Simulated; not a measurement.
aminoborane (H4BN), singlet, geometry from GFN2-xTB. Base run: SVWN5/3-21G.

Geometry (Å):
```xyz
6

B     -0.7731     0.0381    -0.0061
N      0.6028    -0.0297     0.0048
H     -1.3895    -0.9579    -0.0262
H     -1.2888     1.0899     0.0051
H      1.2032     0.7780     0.0219
H      1.1211    -0.8925    -0.0036
```
All else is at the program's defaults.
Base energy -80.81358 Eh.

The base run was repeated with changes; each row names its change, and settings that it needs were set with it.

| change | ΔE vs base (eV) | <S^2> |
|---|---|---|
| base | 0.00 | 0.000 |
| charge = -1; multiplicity = 2 | ___ | ___ |
| charge = 2; multiplicity = 1 | ___ | 0.000 |
| charge = 1; multiplicity = 2 | 11.27 | 0.752 |
| charge = 1; multiplicity = 4; reference = restricted open-shell | 17.63 | 3.750 |
| charge = 0; multiplicity = 5 | 15.16 | 6.001 |
| reference = unrestricted | 0.00 | 0.000 |
| charge = 0; multiplicity = 5; reference = restricted open-shell | 15.18 | 6.000 |
| charge = 0; multiplicity = 3 | ___ | ___ |
| charge = 1; multiplicity = 4 | 17.61 | 3.752 |

Q: What belongs in the gaps?

A: 
- charge = -1; multiplicity = 2, ΔE vs base (eV): 3.51
- charge = -1; multiplicity = 2, <S^2>: 0.751
- charge = 2; multiplicity = 1, ΔE vs base (eV): 32.01
- charge = 0; multiplicity = 3, ΔE vs base (eV): 6.52
- charge = 0; multiplicity = 3, <S^2>: 2.001

All states are at the same geometry, so the differences are vertical. Another spin state of an ion may lie lower. Anions depend strongly on diffuse functions, and one that lies above the neutral species isn't bound at this level. A row whose <S^2> is well above S(S+1) is a mixture of spin states.
